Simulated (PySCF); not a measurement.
C8H11 (doublet state).
Structure used (GFN2-xTB), in Å, numbered top down from 1:
```xyz
19
C8H11 angstrom
C      0.8942   -1.3330   -0.4661
C      0.3268   -0.0584    0.0137
C      1.3387    1.0254    0.2562
C      2.5353    1.0856   -0.2968
C     -0.3817   -0.4681    1.2986
C     -1.6952   -0.5334    1.1433
C     -2.1243   -0.1458   -0.2388
C     -0.8497    0.4499   -0.8575
H      0.2813   -2.0107   -1.0284
H      1.8025   -1.7092   -0.0356
H      1.0039    1.8063    0.9277
H      2.8825    0.3266   -0.9776
H      3.2124    1.8989   -0.0968
H      0.1833   -0.7216    2.1780
H     -2.4063   -0.8423    1.8911
H     -2.9510    0.5664   -0.2291
H     -2.4617   -1.0318   -0.7845
H     -0.8852    1.5389   -0.8054
H     -0.7156    0.1656   -1.8993
```

The hyperfine couplings belong to this conformer and change with its torsions.

As a line formula: `[CH2][C@]1(C=C)C=CCC1` [radical].

The calculation used UKS B3LYP, pcH-1 on C H, non-relativistic, mean-field spin-orbit, GIAO in PySCF. Geometry: GFN2-xTB, one conformer, isolated molecule. Couplings are sensitive to structure, and on GFN2-xTB geometries they can be far from those on DFT ones. Stability of the SCF solution: not tested.

Question: What is the g tensor, term by term?

Answer: 
```csv
Δg (ppm),1,2,3
relativistic mass correction,-146,-146,-146
gauge correction,8,37,26
orbital Zeeman/spin–orbit,58,460,563
total,-79,351,443
```

So g = 2.00224, 2.00267, 2.00276 and g_iso = 2.00256; the tensor is rhombic: the two nearest values differ by 18 % of g3 − g1. Axes: g3 points within 9° of the C1–H10 bond.

Question: What effective moment and Curie constant follow for a powder?

Answer: With the mean of g² = 4.0102 and S(S+1) = 0.75: μ_eff = √(⟨g²⟩S(S+1)) = 1.734 μB and χT = 0.12505·⟨g²⟩·S(S+1) = 0.376 cm³ K/mol (cgs; spin-Hamiltonian part alone).

Question: What are the electron Larmor frequencies g μB B/h along the three axes at 350 mT?

Answer: 9.8083, 9.8105, 9.8109 GHz for g1, g2 and g3, a range of 2.6 MHz.

Question: In a frozen sample, at which fields do the three g values resonate at 9.5, 34, 94 and 263 GHz (hyperfine left aside), and which band first spreads them over more than twice a line width of 0.3 mT?

Answer: 
```tsv
band	GHz	B(g3) mT	B(g2) mT	B(g1) mT	spread mT
X	9.5	338.91	338.92	339.00	0.09
Q	34.0	1212.94	1212.99	1213.25	0.32
W	94.0	3353.41	3353.57	3354.29	0.88
J	263.0	9382.42	9382.85	9384.87	2.45
```

The spread grows in proportion to the frequency. W band is the first where it exceeds 0.6 mT.

The largest Mulliken spin populations are on C1 (+1.04), C6 (+0.12) and C2 (-0.07). C1 is the only atom above +0.15. The positive populations add up to 1.20 and the negative ones to -0.20, together 2S = 1. The angles at C1 add up to 357.8°, so it is nearly planar; its axial dipolar tensor and the negative couplings of its protons fit spin in a p orbital normal to that plane.

The HOMO–LUMO gaps are 5.48 eV among the α and 5.13 eV among the β orbitals.

The run took 1.8 min of wall time (with the writing of density and orbital grids) on one thread, Arm Neoverse V1 (aarch64), shared host, and the process peaked at 0.96 GiB of memory.
